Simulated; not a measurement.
Question: At17+, configuration [Kr] 4d10 4f14 5s2 5p5.5 5d0.5 (fractional occupations, a model configuration). Method: non-relativistic Kohn-Sham, LDA (Slater exchange, Perdew-Wang correlation), spin-polarised, spherical densities, point nucleus; open shells are filled with parallel spins first (spin-orbit coupling, left out, can overturn this in heavy ions); relativity is left out, which matters for an element this heavy; computed with a radial shooting solver on a logarithmic mesh with Libxc functionals. Some entries of the table are withheld. Estimate them.

| orbital | occ. | eigenvalue (eV) | <r^2> (bohr^2) |
|---|---|---|---|
| 1s up | 1 | -85462.18 | 0.0004237 |
| 1s down | 1 | -85462.06 | 0.0004237 |
| 2s up | 1 | -14831.73 | 0.006548 |
| 2s down | 1 | -14831.55 | 0.006548 |
| 2p up | 3 | -14321.54 | 0.004817 |
| 2p down | 3 | -14321.35 | 0.004817 |
| 3s up | 1 | -3864.520 | 0.03999 |
| 3s down | 1 | -3864.383 | 0.03999 |
| 3p up | 3 | -3618.932 | 0.03663 |
| 3p down | 3 | -3618.787 | 0.03663 |
| 3d up | 5 | -3159.450 | 0.02794 |
| 3d down | 5 | -3159.288 | 0.02794 |
| 4s up | 1 | -1157.094 | 0.1849 |
| 4s down | 1 | -1156.846 | 0.1848 |
| 4p up | 3 | -1047.345 | 0.1872 |
| 4p down | 3 | -1047.082 | 0.1871 |
| 4d up | 5 | -843.6771 | 0.1899 |
| 4d down | 5 | -843.3856 | 0.1898 |
| 4f up | 7 | -564.8137 | 0.1899 |
| 4f down | 7 | -564.4947 | 0.1896 |
| 5s up | 1 | -466.6825 | 0.7489 |
| 5s down | 1 | -465.3186 | 0.7486 |
| 5p up | 3 | (1) | (2) |
| 5p down | 2.5 | (3) | (4) |
| 5d up | 0.5 | -348.7279 | (5) |
| 5d down | 0 | -347.3562 | (6) |

Answer: 
(1) 5p up eigenvalue (eV): -424.0566
(2) 5p up <r^2> (bohr^2): 0.8064
(3) 5p down eigenvalue (eV): -422.6785
(4) 5p down <r^2> (bohr^2): 0.8063
(5) 5d up <r^2> (bohr^2): 0.9477
(6) 5d down <r^2> (bohr^2): 0.9485

The run behind this needed 0.27 s of wall time on one thread (processor not recorded).
